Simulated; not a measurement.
Sg, configuration [Rn] 5f14 6d3 7s2 7f1 (not the ground configuration).

All-electron calculation, Dirac Kohn-Sham, PBE, spin-unpolarised, spherical densities, point nucleus; open shells are shared between the two j in proportion to 2j + 1. Program: a radial shooting solver on a logarithmic mesh with Libxc functionals.

Energy parts (eV):
| part | energy |
|---|---|
| total | -1110985.64 |
| kinetic | 1519838.24 |
| electron-nucleus | -3015970.16 |
| Hartree | 402291.52 |
| exchange-correlation | -17145.23 |

Orbitals (lengths in bohr, moments of r in powers of bohr; <r^-3> diverges for s and p1/2):
orbital,occ.,eigenvalue (eV),<r^4>,<r^-3>
1s1/2,2,-165948.4,8.679e-08,-
2s1/2,2,-32843.54,0.00001085,-
2p1/2,2,-31769.15,5.907e-06,-
2p3/2,4,-23772.69,0.00001510,59880
3s1/2,2,-8656.007,0.0003885,-
3p1/2,2,-8176.312,0.0003211,-
3p3/2,4,-6266.433,0.0006324,15840
3d3/2,4,-5568.284,0.0003854,2858
3d5/2,6,-5221.573,0.0004608,1994
4s1/2,2,-2392.876,0.007416,-
4p1/2,2,-2169.903,0.007309,-
4p3/2,4,-1638.061,0.01318,4516
4d3/2,4,-1304.383,0.01280,788.1
4d5/2,6,-1214.123,0.01483,531.7
4f5/2,6,-774.8359,0.01285,141.6
4f7/2,8,-748.9380,0.01378,129.7
5s1/2,2,-585.9746,0.1139,-
5p1/2,2,-491.3147,0.1286,-
5p3/2,4,-346.4016,0.2345,1221
5d3/2,4,-212.4388,0.3353,187.5
5d5/2,6,-191.4778,0.3958,123.7
5f5/2,6,-39.1544,1.374,21.14
5f7/2,8,-35.4561,1.562,18.83
6s1/2,2,-98.4367,2.416,-
6p1/2,2,-68.0260,3.593,-
6p3/2,4,-42.7364,8.111,196.3
6d3/2,1.2,-11.5700,44.84,15.01
6d5/2,1.8,-9.9784,60.68,9.054
7s1/2,2,-13.0336,114.3,-
7f5/2,0.428571,-0.3667,1154000,0.001087
7f7/2,0.571429,-0.3665,1154000,0.001098

The highest occupied level is 7f7/2 at -0.367 eV. The density falls to 0.001 e/bohr^3 at r = 4.46 bohr.

The calculation behind this took 0.33 s on one thread (processor not recorded).
